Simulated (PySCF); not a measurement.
Compound: C9H12.
Numbering: `[CH2:1]=[C:2]([CH3:3])[C@@H:4]1[CH:5]=[CH:6][C@H:7]2[CH2:8][C@@H:9]12` (hydrogens: H10, H11 on C1; H12, H13, H14 on C3; H15 on C4; H16 on C5; H17 on C6; H18 on C7; H19, H20 on C8; H21 on C9)

Structure used (PBE0-D3(BJ)/def2-SVP), in Å, numbered top down from 1:
```xyz
21
C9H12 angstrom
C      2.548    0.057    1.166
C      1.554    0.225    0.288
C      1.761    0.880   -1.045
C      0.149   -0.248    0.602
C     -0.372   -1.240   -0.417
C     -1.436   -0.775   -1.085
C     -1.868    0.551   -0.569
C     -2.313    0.543    0.873
C     -0.891    0.873    0.543
H      3.566    0.392    0.948
H      2.376   -0.423    2.134
H      2.806    1.191   -1.184
H      1.117    1.768   -1.155
H      1.484    0.196   -1.863
H      0.167   -0.705    1.607
H      0.090   -2.219   -0.562
H     -1.966   -1.311   -1.876
H     -2.265    1.311   -1.248
H     -2.539   -0.427    1.325
H     -2.944    1.368    1.214
H     -0.553    1.898    0.713
```

Method used: PBE0-D3(BJ)/def2-SVP geometry optimisation, gas phase (PySCF 2.14.0).

Masses are those of the commonest isotopes; rigid-rotor values at the optimised geometry. The values belong to one conformer with, in the numbering `[CH2:1]=[C:2]([CH3:3])[C@@H:4]1[CH:5]=[CH:6][C@H:7]2[CH2:8][C@@H:9]12`, C1–C2–C4–C5 -122°.

(1) Give the principal moments of inertia and the rotational constants in MHz.

(2) What kind of rotor is it?

(3) What does the inertial defect say?

(4) Give the other two planar moments, Paa and Pbb, and the rms extents of the mass along the axes.

(5) List the rotational levels J(Ka,Kc) to J = 2 (MHz).

(6) Predict some low-J microwave lines.

Answers

(1) Ia = 159.05, Ib = 408.62, Ic = 436.15 u·Å²; 505379 MHz·u·Å²/I gives A = 3177, B = 1237, C = 1159 MHz.

(2) A near-prolate asymmetric top; Ray's κ = -0.923.

(3) Not planar: Δ = Ic − Ia − Ib = -131.51 u·Å². For a rigid frame Δ = −2 Σ m c², so Σ m c² = 65.76 u·Å² lies off the ab plane: 20.62 from hydrogen and 45.14 from heavier atoms. The atom farthest from that plane is 2.01 Å away.

(4) Paa = Σ m a² = (Ib + Ic − Ia)/2 = 342.86 and Pbb = Σ m b² = (Ia + Ic − Ib)/2 = 93.29 u·Å². With the mass M = 120.09 u, the rms extents √(P/M) along a, b and c are 1.69, 0.88, 0.74 Å.

(5) Above 0(0,0):
J = 1: 1(0,1) 2396, 1(1,1) 4336, 1(1,0) 4414
J = 2: 2(0,2) 7184, 2(1,2) 9049, 2(1,1) 9283, 2(2,1) 15105, 2(2,0) 15108
Those of J = 1 are B + C, A + C and A + B.

(6) The dipole components are |μa| = 0.44 D, |μb| = 0.09 D, |μc| = 0.38 D. The squared components, which scale the intensities, stand as 1.00 : 0.04 : 0.76 (a : b : c). Some lines, for components of 0.1 D or more:

```
type  branch         J(Ka,Kc)    MHz  lower level (cm⁻¹)
   c       Q  2(1,2) ← 2(0,2)   1865               0.240
   c       Q  1(1,1) ← 1(0,1)   1941               0.080
   a       R  2(1,2) ← 1(1,1)   4713               0.145
   a       R  2(1,1) ← 1(1,0)   4869               0.147
   c       Q  3(2,2) ← 3(1,2)   5706               0.553
   c       R  2(1,1) ← 1(0,1)   6888               0.080
   a       R  3(0,3) ← 2(0,2)   7177               0.240
   a       R  3(2,1) ← 2(2,0)   7196               0.504
   a       R  3(1,2) ← 2(1,1)   7302               0.310
   c       R  2(2,1) ← 1(1,1)  10769               0.145
   c       R  3(3,1) ← 2(2,1)  17087               0.504
```

PBE0-D3(BJ)/def2-SVP frequencies: not computed here. No vibrational averaging or centrifugal distortion is included, and the geometry carries the error of its method. A rigid rotor knows nothing of internal rotation, which can split or shift real lines.

The PBE0-D3(BJ)/def2-SVP geometry optimisation behind this (21 atoms in its input) needed 73 s (wall time) on one thread (processor not recorded).
